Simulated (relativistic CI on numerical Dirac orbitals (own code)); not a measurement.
## Sensitivity of the levels of Es XXI to α and to the nuclear radius

Calculated at this level of theory: Dirac-Coulomb-Breit CI, KLI orbitals optimised for each configuration, derivatives by finite differences, unscaled Slater integrals, QED left out (own radial code, finite nucleus).

Configuration list (outside the closed core [Xe] 4f14): 5d10 6s, 5d10 5f, 5d10 6p, 5d10 6d, 5d9 6s 5f, 5d10 6f, 5d9 6s2, 5d9 5f2. Levels of other configurations are missing.

With x = (α/α₀)² − 1 an excitation energy changes as ω = ω₀ + qx; K = 2q/ω₀ is the relative enhancement. Terms are leading LS components, so labels can repeat. The field-shift factor is F = δν/δ⟨r²⟩ for the transition from the lowest level.

Lowest level 5d10 6s 2S_1/2.

| Level | ω₀ (cm⁻¹) | q (cm⁻¹) | F (GHz/fm²) |
| --- | --- | --- | --- |
| 5d10 5f 2F°_5/2 | 143823 | 580700 | -2330 |
| 5d10 5f 2F°_7/2 | 167556 | 600200 | -2320 |
| 5d10 6p 2P°_1/2 | 261591 | 71900 | -1950 |
| 5d10 6p 2P°_3/2 | 518106 | 458000 | -2260 |
| 5d10 6d 2D_3/2 | 921616 | 476500 | -2250 |
| 5d10 6d 2D_5/2 | 964951 | 504600 | -2180 |
| 5d9 6s2 2D_5/2 | 1019995 | -586900 | 2380 |
| 5d9 6s 5f 4P°_1/2 | 1091614 | -19000 | 111 |
| 5d9 6s 5f 4P°_3/2 | 1104179 | -14460 | 111 |
| 5d9 6s 5f 2P°_1/2 | 1117441 | -7346 | 65.6 |
| 5d9 6s 5f 4D°_5/2 | 1125632 | -12400 | 115 |
| 5d9 6s 5f 4H°_11/2 | 1128727 | -17630 | 110 |
| 5d9 6s 5f 2H°_9/2 | 1132126 | -15730 | 97.1 |

At this charge transitions that keep the count of f electrons are usually good to a few per cent. Levels that differ in their count of f electrons can be misplaced by several ten thousand cm⁻¹, since the correlation energy of f electrons is missing or only estimated; rates across such gaps can be off by orders of magnitude.

Q: Which transition from the lowest level has the largest |K|?

A: 5d10 5f 2F°_5/2 at 143823 cm⁻¹, K = 8.07.
